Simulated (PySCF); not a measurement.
C2H6F2Si, SMILES C[C@@H](F)[SiH2]F.

The structure is a stationary point at ωB97X-D3(BJ)/def2-SVP. The structure was generated by enumeration; whether it is a known compound was not checked. The values are those of a single conformer.

Two levels are set side by side: TDA-PBE/def2-SVPD (PySCF) and TDA-M06-2X/def2-SVPD (PySCF). Vertical, same geometry. The lowest singlet is HOMO→LUMO 99 % with PBE and HOMO→LUMO 89 % with the other functional; states are paired by order. Differences are taken from unrounded values.

| quantity | TDA-M06-2X | TDA-PBE | TDA-PBE minus TDA-M06-2X |
|---|---|---|---|
| lowest singlet excitation (eV) | 7.46 | 6.35 | -1.11 |
| lowest triplet excitation (TDA) (eV) | 7.12 | 6.03 | -1.09 |
| first bright state (f over 0.05) (eV) | 9.08 | 7.81 | -1.27 |
| its oscillator strength | 0.23 | 0.13 | -0.11 |

A lower first singlet is the usual sign of a functional without exact exchange. Differences between two approximate levels are no errors against the true value.

Rough cost on one machine, each run with all the roots and properties that it gave: TDA-M06-2X against TDA-PBE about 9 times.
